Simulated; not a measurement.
A set of 12 reactions (hydrolysis), with CCSD(T)/CBS values in kJ/mol:

```json
{"reaction": "`CCCC1CCCCC1` + H₂O → `CCCO` + `C1CCCCC1`", "ΔE": "75.3"}
{"reaction": "`C=CCS` + H₂O → `OCS` + `C=C`", "ΔE": "65.0"}
{"reaction": "`C=C(O)B([SiH3])Cl` + H₂O → `C=C(O)O` + `[SiH3]BCl`", "ΔE": "71.6"}
{"reaction": "`C[C](=O)[InH2]` + H₂O → `[OH][InH2]` + `CC=O`", "ΔE": "-64.1"}
{"reaction": "`N[SiH2]CS[SiH3]` + H₂O → `N[SiH2]CO` + `[SiH3]S`", "ΔE": "61.4"}
{"reaction": "`[CH3][Al]([F])[BH]O` + H₂O → `[CH3][Al]([OH])[F]` + `BO`", "ΔE": "-180.6"}
{"reaction": "`[SiH]Br` + H₂O → `O[SiH]` + HBr", "ΔE": "1.5"}
{"reaction": "`[SiH3]C#CS` + H₂O → `OC#C[SiH3]` + H₂S", "ΔE": "57.0"}
{"reaction": "`C#[C][Al]([Cl])[Cl]` + H₂O → `[OH][Al]([Cl])[Cl]` + `C#C`", "ΔE": "-70.8"}
{"reaction": "`OC=C(F)F` + H₂O → `O/C=C(\\O)F` + H–F", "ΔE": "-31.1"}
{"reaction": "`C[CH](S)[SbH2]` + H₂O → `[OH][SbH2]` + `CCS`", "ΔE": "-14.5"}
{"reaction": "`[CH3][Cd][OH]` + H₂O → `[OH][Cd][OH]` + CH₄", "ΔE": "-16.0"}
```

Computed with an electronic-structure code on PBE0-D4/def2-TZVP structures; ΔE is electronic, products minus reactants. CCSD(T)/CBS is the MP2 limit (def2-TZVPP, def2-QZVPP) plus CCSD(T) − MP2 in def2-TZVPP, frozen cores. This one scheme is used for every species. DFT in def2-TZVPP. B3LYP here is the variant with VWN-RPA as its local correlation; programs differ in this. Elements past krypton have def2 core potentials. For Br, Cd, In, Sb outer-core shells are correlated without core-valence functions, which leaves a few kJ/mol of doubt a bond. Scalar relativity is left out up to krypton. Each species was taken in one conformer, which may not be the lowest.

Problem. Give the mean, mean absolute and largest difference (level minus CCSD(T)/CBS, kJ/mol) for: PBE-D4, r2SCAN-D4, PBE0-D4, B3LYP-D4, B2PLYP, r2SCAN, PBE0, HF/def2-TZVPP, SCS-MP2/def2-TZVPP, HF/def2-QZVPP, MP2/def2-QZVPP, SCS-MP2/def2-QZVPP, HF/CBS(def2), MP2/CBS(def2). (An estimate is asked.)

Solution. Computed: 
```
             level   mean  mean absolute  largest
            PBE-D4   -1.9            7.6     14.3
         r2SCAN-D4   -6.6            7.5    -14.6
           PBE0-D4   -1.7            6.3    -12.8
          B3LYP-D4   -6.1            7.2    -12.8
            B2PLYP   -8.7            9.3    -17.5
            r2SCAN   -7.8            8.7    -16.9
              PBE0   -5.5            8.9    -19.7
     HF/def2-TZVPP  -17.8           19.0    -36.0
SCS-MP2/def2-TZVPP   -4.1            4.2    -12.1
     HF/def2-QZVPP  -18.3           19.6    -35.9
    MP2/def2-QZVPP    2.4            5.7    -11.1
SCS-MP2/def2-QZVPP   -2.8            3.3    -10.9
      HF/CBS(def2)  -18.3           19.7    -35.9
     MP2/CBS(def2)    3.7            6.7     11.1
```

The largest T1 diagnostic in the set is 0.018, for `C[C](=O)[InH2]` (customary mark 0.02).

CCSD(T)/CBS is a level of theory with its own doubt, and the functionals carry their triple-zeta basis error, so these figures describe this set and don't rank the functionals.

Wall times of runs on species here (2 to 27 atoms): PBE-D4/def2-TZVPP single point (37 runs), 0.2 to 16 s each on 2 to 4 threads, plus one NVIDIA H100 GPU for 3 of the runs; B3LYP-D4/def2-TZVPP single point (37 runs), 0.25 to 21 s each on 2 to 4 threads, plus one NVIDIA H100 GPU for 3 of the runs; r2SCAN-D4/def2-TZVPP single point (37 runs), 0.45 to 16 s each on 2 to 4 threads, plus one NVIDIA H100 GPU for 3 of the runs; MP2/def2-QZVPP single point (24 runs), 1.9 to 45 s each on 2 to 4 threads, plus one NVIDIA H100 GPU for 3 of the runs; PBE0-D4/def2-TZVP relaxation (37 runs), 0.6 s to 4.1 min each on 2 to 4 threads, plus one NVIDIA H100 GPU for 3 of the runs; PBE0-D4/def2-TZVP vibrational analysis (32 runs), 0.8 s to 5.1 min each on 2 to 4 threads. They ran on various AMD EPYC, Arm Neoverse and Intel Xeon processors (where recorded). Some hosts and some GPUs were shared, and the program was a development build.
